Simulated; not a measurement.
Numerical settings for the einsteinium ion Es2+, [Rn] 5f11. Method: scalar-relativistic Kohn-Sham, r2SCAN, spin-unpolarised, spherical densities, finite nucleus; meta-GGA in the generalised Kohn-Sham scheme; Fermi nuclear charge, rms radius 5.85 fm (estimated from 0.836 A^(1/3) + 0.57 fm); computed with a radial shooting solver on a logarithmic mesh with Libxc functionals. The defaults (mesh step 0.008 in ln r, mesh end at 40 bohr or more with all orbitals vanishing there, Anderson mixing 0.5 over 9 steps, residual threshold near 1e-9 with the energy settled to 1e-9 hartree or 1e-11 of itself, here a cap of 84 iterations) give E = -33797.854 hartree and 5f at -18.902 eV in 13 iterations. Run on one thread of a shared host, so times are rough (Arm Neoverse V2): 0.16 s of CPU time, 0.16 s wall, 13 iterations on 2299 mesh points. Changes against that run (0 stands for a change within the tolerance of the run):

| setting | iterations | converged | E (mhartree) | e(5f) (meV) | CPU (s) |
|---|---|---|---|---|---|
| mesh step in ln r 0.02 | 13 | yes | +0.0599 | 0 | 0.07 |
| mesh step in ln r 0.005 | 13 | yes | 0 | 0 | 0.25 |
| mesh step in ln r 0.2 | 4 | no | diverged | - | 0.01 |
| mesh end (bohr) 5 | 13 | yes | +5.45 | +202 | 0.15 |
| mesh end (bohr) 400 | 13 | yes | 0 | 0 | 0.16 |
| residual threshold 1e-16 | 84 | no | 0 | +0.0457 | 0.41 |
| residual threshold 0.001 | 11 | yes | 0 | +1.62 | 0.14 |
| mixing 2.5 | 15 | yes | 0 | +0.0364 | 0.18 |
| linear mixing, mixing 1 | 84 | no | +1.72e+06 | +1.67e+04 | 2.5 |
| linear mixing, mixing 0.5 | 22 | yes | +0.0027 | +0.0449 | 0.23 |
| mixing history 20 | 13 | yes | 0 | -0.0181 | 0.16 |
| iteration cap 5 | 5 | no | +108 | -2.32e+03 | 0.07 |

Settings that end as converged yet miss the energy by more than 1 mhartree: mesh end (bohr) 5 (+0.00545 hartree). A mesh that ends early acts as a hard wall.
